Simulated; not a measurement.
Species: At-. Configuration: [Rn]. All-electron calculation, scalar-relativistic Kohn-Sham, LB94 model potential, spin-unpolarised, spherical densities, finite nucleus; Fermi nuclear charge, rms radius 5.5391 fm; Watson sphere of charge +0.87 and radius 4.48 bohr. Program: a radial shooting solver on a logarithmic mesh with Libxc functionals.

Normalised radial functions P(r) = r R(r), r in bohr:

```
   r/bohr * 5d (the largest magnitude, 1.05, reaches the edge; | marks zero)
 0.001729                             *
 0.002343                             *
 0.003201                             *
 0.004339                             *
  0.00588                             *
 0.008033                             *
  0.01089                             *
  0.01475                             *
  0.02016                             |*
  0.02732                             | *
  0.03702                             |  *
  0.05058                             |     *
  0.06855                             |        *
   0.0929                             |         *
   0.1269                             |       *
    0.172                             *
   0.2331                   *         |
   0.3185              *              |
   0.4316                      *      |
    0.585                             |          *
   0.7928                             |                        *
    1.083                             |                          *
    1.468                             |                  *
    1.989                             |        *
    2.718                             |  *
    3.683                             *
    4.992                             *
    6.819                             *
    9.242                             *
```

5d: eigenvalue -42.687 eV, 2 radial nodes at r = 0.174, 0.489 bohr, <r> = 1.12 bohr, 90 % of the charge inside 1.65 bohr.

The run behind this took 0.26 s of wall time on one thread (processor not recorded).
